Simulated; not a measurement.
# Abstraction of Cl: CHBrCl2 + C2H2F → CHBrCl + C2H2ClF

Species: CHBrCl2 (bromodichloromethane) `ClC(Cl)Br`, singlet; C2H2F `C=[C]F`, doublet; CHBrCl `Cl[CH]Br`, doublet; C2H2ClF (fluorochloroethylene) `C=C(F)Cl`, singlet. A radical takes Cl: the energy is the difference in strength between two C–Cl bonds in different surroundings.

Shapes, held fixed at every level: PBE0-D4/def2-TZVP. Programs: an electronic-structure code. The zero-point and thermal change to 298 K, harmonic and unscaled (PBE0-D4/def2-TZVP), is -0.3 kJ/mol.

Estimate ΔH(298 K) of this reaction.

B2PLYP/def2-TZVPP gives ΔH(298 K) = -92.8 kJ/mol; the levels span -102.2 to -79.7. The median of the levels is -93.2. No measured value is set beside it here. Spin contamination: C2H2F (⟨S²⟩ up to 0.93). Open shells run unrestricted. Relativity is left out for Br. Outer-core shells of Br are correlated, in sets that cover them unevenly.

| level | kind | ΔH(298 K) (kJ/mol) |
| --- | --- | --- |
| HF/def2-SVP | Hartree–Fock | -79.7 |
| SPW92/def2-TZVPP | LDA | -102.2 |
| PBE-D4/def2-TZVPP | GGA | -92.8 |
| B3LYP-D4/def2-TZVPP | global hybrid | -92.3 |
| PBE0-D4/def2-TZVPP | global hybrid | -94.5 |
| r2SCAN0-D4/def2-TZVPP | global hybrid | -95.1 |
| wB97X-V/def2-TZVPP | range-separated hybrid | -93.6 |
| B2PLYP/def2-TZVPP | double hybrid | -92.8 |

Run times: 36 timed runs behind this (inputs of 4 to 6 atoms) took 0.7 to 73 s of wall time each (median 3.5 s), on 2 to 4 threads of Arm Neoverse V1 (where recorded). Of these: PBE-D4/def2-TZVPP single point (4 runs), 1.5 to 2.8 s each; PBE0-D4/def2-TZVP vibrational analysis (4 runs), 32 to 73 s each. Each time covers all that its run computed. Some hosts were shared, so the times are rough. The program was a development build.
